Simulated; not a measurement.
Au(NCMe)Cl (C₂H₃AuClN). The state is a triplet with charge 0. Geometry PBE0-D4/def2-SVP, that of the neutral singlet.

```xyz
8

Au    1.9794   -1.5462    1.2158
N     0.5745   -0.4394    0.3596
C    -0.2445    0.1959   -0.1459
C    -1.2708    0.9939   -0.7796
H    -2.0344    0.3386   -1.2235
H    -0.8271    1.6145   -1.5718
H    -1.7488    1.6489   -0.0367
Cl    3.5717   -2.8062    2.1821
```

In the def2 sets Au takes a core potential; there is no spin–orbit coupling. At PBE-D4/def2-TZVP the gap within one spin of the charge 0 triplet nearly closes, so an electron or hole may be smeared out by delocalisation error. At PBE0-D4/def2-TZVP a singlet of charge 0 lies 5.31 eV below the triplet at the same geometry.

(1) Estimate the α-spin orbital energies around the gap (eV) with PBE-D4/def2-TZVP, r2SCAN-D4/def2-TZVP, PBE0-D4/def2-TZVP.

Results:

(1) 
```
orbital  PBE-D4/def2-TZVP  r2SCAN-D4/def2-TZVP  PBE0-D4/def2-TZVP
 HOMO−5             -8.38                -8.91             -10.37
 HOMO−4             -8.36                -8.88             -10.12
 HOMO−3             -7.88                -8.24              -9.50
 HOMO−2             -7.60                -7.98              -9.10
 HOMO−1             -7.32                -7.61              -8.82
   HOMO             -1.60                -1.76              -2.38
   LUMO             -1.57                -1.41              -0.65
 LUMO+1             -1.28                -0.96              -0.28
 LUMO+2             -0.08                 0.05               0.45
 LUMO+3             -0.06                 0.52               0.84
 LUMO+4              0.14                 0.66               1.06
 LUMO+5              1.53                 2.24               2.26
 β HOMO             -7.11                -7.39              -8.60
 β LUMO             -6.97                -6.94              -6.37
```

Wall times with 8 atoms in the input: PBE-D4/def2-TZVP single point, 14 s; r2SCAN-D4/def2-TZVP single point, 24 s; PBE0-D4/def2-TZVP single point, 41 s. They ran on 4 threads of Arm Neoverse V2. Launch command: `dft run in.yaml --threads 4 --pin off --events-out ev --progress --plain --max-ram 3916MiB`. This isn't a like-for-like benchmark. The hosts were shared, and the program was a development build.
